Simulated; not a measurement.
Reaction (cleavage of the B–Si bond): `C=C(F)B[SiH3]` + H₂S → `C=C(F)BS` + SiH₄

Computed with an electronic-structure code on PBE0-D4/def2-TZVP structures; ΔE is electronic, products minus reactants. CBS: MP2 limit from def2 TZ/QZ plus the TZ coupled-cluster correction, frozen cores. This one scheme is used for every species. DFT in def2-TZVPP. One conformer a species, not always the lowest.

`C=C(F)B[SiH3]`:

```xyz
11

C     1.047   -1.586    1.310
C     0.143   -0.855    0.654
F    -1.156   -1.223    0.760
B     0.480    0.369   -0.210
Si   -0.957    1.407   -1.166
H     2.091   -1.314    1.242
H     0.768   -2.445    1.911
H     1.639    0.653   -0.273
H    -0.425    2.563   -1.937
H    -1.680    0.509   -2.111
H    -1.950    1.922   -0.180
```

H₂S:

```xyz
3

S     0.565    0.245   -0.067
H     0.101   -1.010    0.023
H    -0.666    0.765    0.044
```

`C=C(F)BS`:

Cartesian coordinates in Å:
```
C 1.723 0.023 -0.001
C 0.489 0.498 -0.143
F 0.338 1.789 -0.517
B -0.794 -0.326 0.092
S -2.370 0.458 -0.140
H 1.858 -1.008 0.298
H 2.599 0.637 -0.176
H -0.711 -1.466 0.422
H -3.133 -0.604 0.164
```

SiH₄:

Cartesian coordinates in Å:
```
Si 0.000 0.000 0.000
H -1.346 0.581 -0.232
H 0.167 -0.299 1.444
H 1.038 0.971 -0.428
H 0.141 -1.253 -0.785
```

```csv
species,BLYP energy (Eh)
`C=C(F)B[SiH3]`,-493.97813
H₂S,-399.39936
`C=C(F)BS`,-601.54554
SiH₄,-291.87502
```

**Question.** Work out ΔE.

**Answer.** ΔE = (-601.54554) + (-291.87502) − (-493.97813) − (-399.39936) = -0.04307 Eh = -113.1 kJ/mol. CCSD(T)/CBS gives -111.5 kJ/mol.

Largest T1 diagnostic among the species: 0.014.

Leaving LDA and LC-ωPBE aside and taking each functional with its dispersion term where it has one, the values, not all of them listed here, spread over 5.6 kJ/mol, from B2PLYP to ωB97X-V. LDA lies −4.8 kJ/mol from PBE without D4. At CCSD(T), def2-SVP lies −10.9 kJ/mol from the extrapolated value and def2-TZVPP −1.5 kJ/mol.

Wall-clock times of runs on species here (3 to 11 atoms): PBE0-D4/def2-TZVPP single point (4 runs), 0.25 to 4.3 s each; CCSD(T)/def2-SVP single point (4 runs), 0.15 to 6 s each; wB97X-V/def2-TZVPP single point (4 runs), 0.45 to 12 s each; PBE0-D4/def2-TZVP relaxation (4 runs), 0.6 to 39 s each; CCSD(T)/def2-TZVPP single point (4 runs), 0.3 s to 2.7 min each; PBE0-D4/def2-TZVP vibrational analysis (4 runs), 2.9 s to 2.9 min each. They ran on 2 to 4 threads of AMD EPYC 9R45 or Arm Neoverse V1 (where recorded). Some hosts were shared with other jobs. The program was a development build.
